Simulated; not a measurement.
Reactions of `[SeH][SiH2][SeH]`.

Computed with an electronic-structure code on PBE0-D4/def2-TZVP structures; ΔE is electronic, products minus reactants. CCSD(T)/CBS is the MP2 limit (def2-TZVPP, def2-QZVPP) plus CCSD(T) − MP2 in def2-TZVPP, frozen cores. This one scheme is used for every species. DFT in def2-TZVPP. Elements past krypton have def2 core potentials. For Ge, Se, Sn outer-core shells are correlated without core-valence functions, which leaves a few kJ/mol of doubt a bond. Scalar relativity is left out up to krypton. One conformer a species, not always the lowest.

```json
{"reaction": "`[SeH][SiH2][SeH]` + `C[SiH2]P` → `P[Se][SiH2][SeH]` + `C[SiH3]`", "ωB97X-V (kJ/mol)": "5", "HF/CBS(def2) (kJ/mol)": "-1", "CCSD(T)/CBS(def2) (kJ/mol)": "3"}
{"reaction": "`[SeH][SiH2][SeH]` + `N[SiH2]C(O)F` → `N[SiH2][SiH2][SeH]` + `OC(F)[SeH]`", "ωB97X-V (kJ/mol)": "89", "HF/CBS(def2) (kJ/mol)": "95", "CCSD(T)/CBS(def2) (kJ/mol)": "92"}
{"reaction": "`[SeH][SiH2][SeH]` + `[SiH3][CH2][SnH2][Cl]` → `[Cl][SnH2][SeH]` + `[SiH3]C[SiH2][SeH]`", "ωB97X-V (kJ/mol)": "-29", "HF/CBS(def2) (kJ/mol)": "-35", "CCSD(T)/CBS(def2) (kJ/mol)": "-26"}
{"reaction": "`[SeH][SiH2][SeH]` + `N=CBN` → `NB[SiH2][SeH]` + `N=C[SeH]`", "ωB97X-V (kJ/mol)": "102", "HF/CBS(def2) (kJ/mol)": "119", "CCSD(T)/CBS(def2) (kJ/mol)": "110"}
{"reaction": "`[SeH][SiH2][SeH]` + `N[CH](F)[AlH][OH]` → `[OH][AlH][SiH2][SeH]` + `NC(F)[SeH]`", "ωB97X-V (kJ/mol)": "84", "HF/CBS(def2) (kJ/mol)": "91", "CCSD(T)/CBS(def2) (kJ/mol)": "87"}
{"reaction": "`[SeH][SiH2][SeH]` + `[SiH3]CC[SeH]` → `[SeH][SiH]([SeH])[SeH]` + `CC[SiH3]`", "ωB97X-V (kJ/mol)": "-106", "HF/CBS(def2) (kJ/mol)": "-103", "CCSD(T)/CBS(def2) (kJ/mol)": "-109"}
{"reaction": "`[SeH][SiH2][SeH]` + `[SiH3]B1CN1` → `[SiH3]B1NC1[SeH]` + `[SiH3][SeH]`", "ωB97X-V (kJ/mol)": "96", "HF/CBS(def2) (kJ/mol)": "100", "CCSD(T)/CBS(def2) (kJ/mol)": "99"}
{"reaction": "`[SeH][SiH2][SeH]` + `CC(O)F` → `CC(O)(F)[SeH]` + `[SiH3][SeH]`", "ωB97X-V (kJ/mol)": "108", "HF/CBS(def2) (kJ/mol)": "122", "CCSD(T)/CBS(def2) (kJ/mol)": "112"}
{"reaction": "`[SeH][SiH2][SeH]` + `[SiH3]P` → `P[SiH2][SeH]` + `[SiH3][SeH]`", "ωB97X-V (kJ/mol)": "3", "HF/CBS(def2) (kJ/mol)": "1", "CCSD(T)/CBS(def2) (kJ/mol)": "3"}
{"reaction": "`[SeH][SiH2][SeH]` + `C[O][GeH2][Cl]` → `Cl[SiH2][SeH]` + `C[O][GeH2][SeH]`", "ωB97X-V (kJ/mol)": "-19", "HF/CBS(def2) (kJ/mol)": "-16", "CCSD(T)/CBS(def2) (kJ/mol)": "-20"}
```

Largest T1 diagnostic: 0.014, for `[SiH3]B1CN1`.

Wall times of runs on species here (6 to 12 atoms): PBE0-D4/def2-TZVPP single point (29 runs), 0.7 to 19 s each on 2 to 4 threads; wB97X-V/def2-TZVPP single point (29 runs), 2.1 to 30 s each on 2 to 4 threads; CCSD(T)/def2-QZVPP single point, 16 s on one NVIDIA H100 GPU, with 2 threads; PBE0-D4/def2-TZVP relaxation (29 runs), 2.9 s to 3.4 min each on 2 to 4 threads, plus one NVIDIA H100 GPU for 2 of the runs; CCSD(T)/def2-TZVPP single point (29 runs), 3.9 s to 7 min each on 2 to 4 threads, plus one NVIDIA H100 GPU for 2 of the runs; PBE0-D4/def2-TZVP vibrational analysis (20 runs), 18 s to 7.7 min each on 2 to 4 threads. They ran on various AMD EPYC, Arm Neoverse and Intel Xeon processors (where recorded). Some hosts and some GPUs were shared, so the times are rough. The program was a development build.
